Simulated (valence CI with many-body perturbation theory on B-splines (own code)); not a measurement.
Results of a calculation; reference values are marked as such.
## Cm²⁵⁺: magnetic and hyperfine properties of the levels

Level of theory: valence CI with perturbative core correlation (CI+MBPT): three valence electrons over a frozen Dirac-Fock core [Xe] 4f14, radial functions for each j: 9 s, 9 p, 10 d, 8 f, 5 g, 3 h, 1 i, with the one-electron correlation potential Σ1 (screened to all orders), the two-electron term Σ2, the three-electron term Σ3, Breit, model QED; selected single and double excitations, second order for the rest (own B-spline code, finite nucleus).

No measured levels were compared; by estimate terms of the open shell hold to 2 to 4 % of their energy, and close levels can change places. Only levels of the ground parity were solved; by the run's estimate the other parity begins above the list, which can be wrong where configurations are misplaced.

A/g_I is the dipole constant over the nuclear g factor μ/I (μ in nuclear magnetons, uniformly magnetised nucleus), B/Q the quadrupole constant per barn. Both hold the static response of the core; the bare values leave it out. Large factors of s and p1/2 electrons are usually good to 5 to 10 %; those of open d and f shells near neutrality can be off by tens of per cent, and small factors of p3/2, d and f electrons come from cancelling terms and can be off by a factor of two or in sign, in half-filled shells by more. B is blank for J = 1/2, where it vanishes, and for nearly pure S terms. Energies count from the lowest level.

Levels are named by their leading jj configuration (3d3/2^4 stands for four electrons in 3d with j = 3/2), which in mixed levels can hold well under half, so a name can repeat and another be missing. Letters in brackets count levels of one name in rising energy.

```csv
Level,E (eV),g,A/g_I (MHz),A/g_I bare,B/Q (MHz/b),B/Q bare
(5d3/2^3) J=3/2,0.000,0.713,17200,16000,-11900,-10900
(5d3/2^2 5d5/2) J=5/2 [a],12.344,1.058,8480,8960,-6480,-6040
(5d3/2^2 5d5/2) J=3/2,13.721,1.191,5810,7090,-2190,-1990
(5d3/2^2 5d5/2) J=7/2,14.804,1.050,9240,9770,4230,3670
(5d3/2^2 5d5/2) J=9/2,14.940,1.044,9610,10200,12400,11000
(5d3/2^2 5d5/2) J=1/2,14.980,1.838,-12000,-7730,,
(5d3/2^2 5d5/2) J=5/2 [b],20.170,1.265,4020,5690,19100,17100
(5d3/2 5d5/2^2) J=7/2 [a],26.909,1.120,6450,7160,-1590,-1500
(5d3/2 5d5/2^2) J=9/2,28.055,1.140,6620,7550,2930,2430
(5d3/2 5d5/2^2) J=3/2 [a],29.036,1.124,7570,8520,-11400,-10300
(5d3/2 5d5/2^2) J=1/2,29.706,1.494,-5760,-3590,,
(5d3/2 5d5/2^2) J=5/2 [a],30.050,1.286,934,2290,14400,13100
(5d3/2 5d5/2^2) J=11/2,30.351,1.089,7930,8610,24400,22100
(5d3/2 5d5/2^2) J=5/2 [b],32.039,1.098,8420,9250,-5240,-4760
(5d3/2 5d5/2^2) J=7/2 [b],32.284,1.094,8150,8900,5240,4880
(5d3/2 5d5/2^2) J=3/2 [b],36.735,0.901,14400,14300,15300,13900
(5d5/2^3) J=9/2,42.533,1.163,5170,6080,1830,1690
(5d5/2^3) J=3/2,45.573,1.126,5870,6560,1350,1240
(5d5/2^3) J=5/2,48.060,1.169,5130,6090,1710,1580
```

Run time: the run behind this needed 70 s of wall time on one thread of Arm Neoverse V2. The host was shared with other jobs.
